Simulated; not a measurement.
The numbers below are computed, except where a source is named.
Isoelectronic series with 55 electrons, each ion in its NIST ground configuration. Code: a radial shooting solver on a logarithmic mesh with Libxc functionals. Model: scalar-relativistic Kohn-Sham, PBE, spin-unpolarised, spherical densities, finite nucleus; Fermi nuclear charge, rms radius of each element as measured or else 0.836 A^(1/3) + 0.57 fm. Total energies (hartree) and mean radii <r> (bohr) (* marks an orbital that is empty in some or all of the ions):

ion,configuration,E (hartree),5p*,5s*
Cs,[Xe] 6s1,-7786.6344,2.087,1.741
La2+,[Xe] 5d1,-8492.2923,1.788,1.554
Pr4+,[Xe] 4f1,-9234.0355,1.609,1.428
Pm6+,[Kr] 4d10 4f3 5s2 5p4,-10011.2815,1.481,1.331
Eu8+,[Kr] 4d10 4f5 5s2 5p2,-10826.1498,1.375,1.248
Tb10+,[Kr] 4d10 4f6 5s2 5p1,-11679.4353,1.272,1.164
Ho12+,[Kr] 4d10 4f7 5s2,-12571.3466,1.185,1.090
Tm14+,[Kr] 4d10 4f9,-13500.8413,1.117,1.032
Lu16+,[Kr] 4d10 4f9,-14471.1488,1.041,0.9670
Ta18+,[Kr] 4d10 4f9,-15481.3632,0.9758,0.9093
Re20+,[Kr] 4d10 4f9,-16532.0653,0.9185,0.8581
Ir22+,[Kr] 4d10 4f9,-17624.0146,0.8678,0.8123
Au24+,[Kr] 4d10 4f9,-18758.0337,0.8226,0.7710
Tl26+,[Kr] 4d10 4f9,-19934.9953,0.7820,0.7335
Bi28+,[Kr] 4d10 4f9,-21155.8424,0.7453,0.6993
At30+,[Kr] 4d10 4f9,-22421.6698,0.7120,0.6680
Fr32+,[Kr] 4d10 4f9,-23733.1763,0.6815,0.6392

Time and hardware: 17 timed runs behind this took 0.15 to 5.4 s of wall time each (median 0.16 s), on one thread of Arm Neoverse N1. The hosts were shared, so the times are rough.
